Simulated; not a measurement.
Gas-phase electronic energies from the program, PBE0-D4/def2-TZVP geometries. CBS: MP2 limit from def2 TZ/QZ plus the TZ coupled-cluster correction, frozen cores. This one scheme is used for every species. Functionals use def2-TZVPP. B3LYP here is the variant with VWN-RPA as its local correlation; programs differ in this. One conformer a species, not always the lowest.

`OC[SiH](F)F` + `OB[SiH3]` → `OCOB[SiH3]` + `F[SiH2]F`  (substitution at a C–Si bond)

(1) Is it downhill or uphill in electronic energy at CCSD(T)/CBS, and by how much? (Estimate.)

(2) What do these levels give: r2SCAN-D4, PBE0-D4, r2SCAN, PBE0, B3LYP, HF/def2-TZVPP? (An estimate is asked.)

Largest T1 diagnostic among the species: 0.014.

## Answers

(1) The program gave: Uphill: ΔE = +34.4 kJ/mol.

(2) Computed: r2SCAN-D4 35.3, PBE0-D4 37.1, r2SCAN 35.9, PBE0 38.6, B3LYP 36.1, HF/def2-TZVPP 24.5 kJ/mol.

In def2-TZVPP, CCSD(T) changes the Hartree–Fock value by +5.6 kJ/mol (the triples alone add −1.0 kJ/mol) and MP2 changes it by +8.0 kJ/mol.

Wall-clock times of runs on species here (5 to 12 atoms): PBE0-D4/def2-TZVPP single point (4 runs), 0.6 to 2.6 s each; PBE0-D4/def2-TZVP vibrational analysis (3 runs), 4.1 s to 2.2 min each. They ran on 2 to 4 threads of Arm Neoverse V1 or Arm Neoverse V2. The hosts were shared, and the program was a development build.
